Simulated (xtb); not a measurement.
CHO2, charge -1, singlet, geometry from GFN2-xTB of the parent state (a state made from the parent by changing its charge); GFN2-xTB (xtb).

Input for xtb:
```
$ xtb mol.xyz --gfn 2 --chrg -1 --uhf 0 --json

# file mol.xyz
4

O      1.15623491    -0.01312691     0.00983414
C     -0.02457140     0.19152173     0.00045866
O     -1.11548103    -0.30452915    -0.01059486
H     -0.17860263     1.39211811     0.00333384
```

Write the output that xtb gives for this input, abridged.


```
   ID    Z sym.   atoms
    1    8 O      1, 3
    2    6 C      2
    3    1 H      4

           -------------------------------------------------
          |                Calculation Setup                |
           -------------------------------------------------

           -------------------------------------------------
          |                 G F N 2 - x T B                 |
           -------------------------------------------------

          ...................................................
          :                      SETUP                      :
          :.................................................:
          :  # basis functions                  13          :
          :  # atomic orbitals                  13          :
          :  # shells                            7          :
          :  # electrons                        18          :
          :  max. iterations                   250          :
          :  Hamiltonian                  GFN2-xTB          :
          :  restarted?                      false          :
          :  GBSA solvation                  false          :
          :  PC potential                    false          :
          :  electronic temp.          300.0000000     K    :
          :  accuracy                    1.0000000          :
          :  -> integral cutoff          0.2500000E+02      :
          :  -> integral neglect         0.1000000E-07      :
          :  -> SCF convergence          0.1000000E-05 Eh   :
          :  -> wf. convergence          0.1000000E-03 e    :
          :  Broyden damping             0.4000000          :
          :  net charge                         -1          :
          :  unpaired electrons                  0          :
          ...................................................

 iter      E             dE          RMSdq      gap      omega  full diag
   1    -11.0098847 -0.110099E+02  0.774E+00    6.72       0.0  T
   2    -11.0699624 -0.600777E-01  0.335E+00    5.23       1.0  T
   3    -11.0723046 -0.234221E-02  0.209E+00    5.44       1.0  T
   4    -11.0731608 -0.856177E-03  0.184E-01    5.21       1.0  T
   5    -11.0732253 -0.645149E-04  0.563E-02    5.27       1.0  T
   6    -11.0732293 -0.403681E-05  0.324E-02    5.26       1.5  T
   7    -11.0732320 -0.268775E-05  0.313E-03    5.27      16.0  T
   8    -11.0732320 -0.935623E-08  0.451E-04    5.27     111.0  T
   9    -11.0732320 -0.640643E-10  0.749E-05    5.27     667.7  T

   *** convergence criteria satisfied after 9 iterations ***

         :::::::::::::::::::::::::::::::::::::::::::::::::::::
         ::                     SUMMARY                     ::
         :::::::::::::::::::::::::::::::::::::::::::::::::::::
         :: total energy             -10.986987098665 Eh    ::
         :: gradient norm              0.103279381608 Eh/a0 ::
         :: HOMO-LUMO gap              5.265536267611 eV    ::
         ::.................................................::
         :: SCC energy               -11.073232031500 Eh    ::
         :: -> isotropic ES            0.199729667813 Eh    ::
         :: -> anisotropic ES         -0.003708840257 Eh    ::
         :: -> anisotropic XC         -0.003888298557 Eh    ::
         :: -> dispersion             -0.001653225645 Eh    ::
         :: repulsion energy           0.086244932835 Eh    ::
         :: add. restraining           0.000000000000 Eh    ::
         :: total charge              -1.000000000000 e     ::
         :::::::::::::::::::::::::::::::::::::::::::::::::::::

           -------------------------------------------------
          |                Property Printout                |
           -------------------------------------------------

    * Orbital Energies and Occupations

         #    Occupation            Energy/Eh            Energy/eV
      -------------------------------------------------------------
         1        2.0000           -0.4697817             -12.7834
         2        2.0000           -0.4635878             -12.6149
         3        2.0000           -0.3650410              -9.9333
         4        2.0000           -0.3268519              -8.8941
         5        2.0000           -0.3143659              -8.5543
         6        2.0000           -0.2878839              -7.8337
         7        2.0000           -0.2024674              -5.5094
         8        2.0000           -0.1956894              -5.3250
         9        2.0000           -0.1379984              -3.7551 (HOMO)
        10                          0.0555065               1.5104 (LUMO)
        11                          0.3061946               8.3320
        12                          0.6034809              16.4216
        13                          1.1520567              31.3491
      -------------------------------------------------------------
                  HL-Gap            0.1935049 Eh            5.2655 eV
             Fermi-level           -0.0412459 Eh           -1.1224 eV

     #   Z          covCN         q      C6AA      α(0)
     1   8 O        0.856    -0.585    25.743     6.803
     2   6 C        2.591     0.418    19.986     7.310
     3   8 O        0.856    -0.585    25.743     6.803
     4   1 H        0.880    -0.249    15.445     6.152

 Mol. C6AA /au·bohr⁶  :        341.114227
 Mol. C8AA /au·bohr⁸  :       6880.163687
 Mol. α(0) /au        :         27.067366

Wiberg/Mayer (AO) data.
largest (>0.10) Wiberg bond orders for each atom

 ---------------------------------------------------------------------------
     #   Z sym  total        # sym  WBO       # sym  WBO       # sym  WBO
 ---------------------------------------------------------------------------
     1   8 O    1.876 --     2 C    1.571     3 O    0.235
     2   6 C    3.941 --     3 O    1.571     1 O    1.571     4 H    0.798
     3   8 O    1.876 --     2 C    1.571     1 O    0.235
     4   1 H    0.938 --     2 C    0.798
 ---------------------------------------------------------------------------

Topologies differ in total number of bonds
Writing topology from bond orders to xtbtopo.mol

molecular dipole:
                 x           y           z       tot (Debye)
 q only:        0.020      -0.153      -0.000
   full:        0.005      -0.036      -0.000       0.092
molecular quadrupole (traceless):
                xx          xy          yy          xz          yz          zz
 q only:       -4.484      -0.695       0.844      -0.072      -0.016       3.639
  q+dip:       -6.212      -1.034       1.719      -0.095      -0.019       4.493
   full:       -6.459      -1.026       1.411      -0.102      -0.021       5.049

           -------------------------------------------------
          | TOTAL ENERGY              -10.986987098665 Eh   |
          | GRADIENT NORM               0.103279381608 Eh/α |
          | HOMO-LUMO GAP               5.265536267611 eV   |
           -------------------------------------------------

normal termination of xtb
```
